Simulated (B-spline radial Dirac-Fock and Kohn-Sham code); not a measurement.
## Fr⁶⁺: photoemission with 3380 eV photons

System: Fr⁶⁺, configuration 1s2 2s2 2p6 3s2 3p6 3d10 4s2 4p6 4d10 4f14 5s2 5p6 5d10 6s2 6p1.

Method: a relativistic central-field model (Hartree-Slater potential of the initial state, Latter tail, multipole expansion of the photon field, Dirac-Fock thresholds). Computed with a radial finite-basis atomic code. The asymmetry parameter β is from the dipole term alone. Kinetic energies are from the vacuum level. Open shells are spread statistically over j, without multiplet splitting.

The last column is dσ/dΩ = σ/(4π) · [1 − (β/2) P₂(cos θ)] at θ = 90° from the beam of unpolarised light.

```tsv
subshell	electrons	binding (eV)	kinetic (eV)	σ (kb)	β	dσ/dΩ (kb/sr)
3d3/2	4	3210.4	169.6	191	0.40	16.7
3d5/2	6	3075.2	304.8	?	?	?
4s	2	1234.7	2145.3	9.28	1.82	1.08
4p1/2	2	1087.2	2292.8	11.6	1.63	1.30
4p3/2	4	919.2	2460.8	27.5	1.62	3.08
4d3/2	4	681.3	2698.7	30.5	1.35	3.25
4d5/2	6	650.0	2730.0	42.3	1.36	4.51
4f5/2	6	336.6	3043.4	15.1	1.06	1.52
4f7/2	8	329.2	3050.8	18.8	1.03	1.88
5s	2	313.6	3066.4	2.46	1.84	0.285
5p1/2	2	257.2	3122.8	2.76	1.71	0.314
5p3/2	4	221.4	3158.6	6.09	1.69	0.690
5d3/2	4	136.7	3243.3	5.00	1.42	0.539
5d5/2	6	131.7	3248.3	6.85	1.40	0.735
6s	2	93.86	3286.1	0.551	1.84	0.0640
6p1/2	0.33	79.68	3300.3	0.0944	1.72	0.0107
6p3/2	0.67	72.86	3307.1	0.212	1.70	0.0241
```

Q: What are σ and β for 3d5/2?

A: σ = 266 kb, the largest of all subshells and 42 % of the total, and β = 0.65, which gives dσ/dΩ = 24.6 kb/sr.
